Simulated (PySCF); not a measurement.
# Spectroscopy problems

[PySCF 2.14: shieldings: GIAO PBE0/pcSseg-1; geometry: GFN2-xTB; isolated molecule; no relativistic terms; one conformer; fast rotation and ring inversion assumed for equivalent nuclei]

Scale: TMS for $^{1}$H and $^{13}$C (reference shieldings calculated alike). Splittings of carbon signals by F and P are missing where no couplings were computed. Where no couplings were computed, multiplicities follow the n + 1 count of equivalent neighbours, and m marks all less simple cases (inequivalent or close neighbours, rings, F or P nearby). Shifts are as computed. Against solution values, carbons near 30 ppm lie about +3 ppm off and those near 130 ppm about +5 ppm. Of 1211 compounds with measured shifts, 218 miss one by over three times the rms of a fit or turn the order of signals round; such compounds aren't used in these exercises.

(1) C5H3F2N. $^{1}$H NMR (400 MHz, computed): δ 8.11 (m, 1H), 6.88 (m, 2H). $^{13}$C{$^{1}$H} NMR (computed): δ 172.5 (C), 150.3 (CH), 110.6 (CH). What is it?

(2) C5H3F2N. $^{1}$H NMR (400 MHz, computed): δ 8.72 (m, 2H), 7.39 (m, 1H). $^{13}$C{$^{1}$H} NMR (computed): δ 168.9 (C), 139.9 (CH), 117.0 (CH). What is it?

Answers

(1) 2,6-Difluoropyridine (SMILES c1(F)cccc(F)n1). Rings plus π bonds: 4 (1 ring in the answer). 3 carbon signals for 5 carbons: some carbons are equivalent by symmetry or fast rotation. Carbon types of the structure: 2 × C, 3 × CH, which accounts for all hydrogens. δC 172.5: aromatic carbon bearing fluorine; σ withdrawal by the attached heteroatom moves it downfield of the ring CH carbons. δC 150.3, 110.6: aromatic CH. δH 8.11, 6.88: hydrogen on an aromatic CH; aromatic region.

This is the structure that produced the data.

(2) 3,5-Difluoropyridine (N1=CC(F)=CC(F)=C1). Rings plus π bonds: 4 (1 ring in the answer). 3 carbon signals for 5 carbons: some carbons are equivalent by symmetry or fast rotation. Carbon types of the structure: 2 × C, 3 × CH, which accounts for all hydrogens. δC 168.9: aromatic carbon bearing fluorine; the electronegative substituent deshields the carbon that carries it. δC 139.9: aromatic CH next to a ring nitrogen. δC 117.0: aromatic CH. δH 8.72: hydrogen on an aromatic CH next to a ring nitrogen; ring current plus the neighbouring ring nitrogen.

The data come from this structure; uniqueness wasn't tested.

Run times: of two timed runs behind this (PBE0/pcSseg-1 NMR shielding; inputs of 11 atoms), the shorter took 23 s of wall time and the longer 26 s, on one thread (processor not recorded).
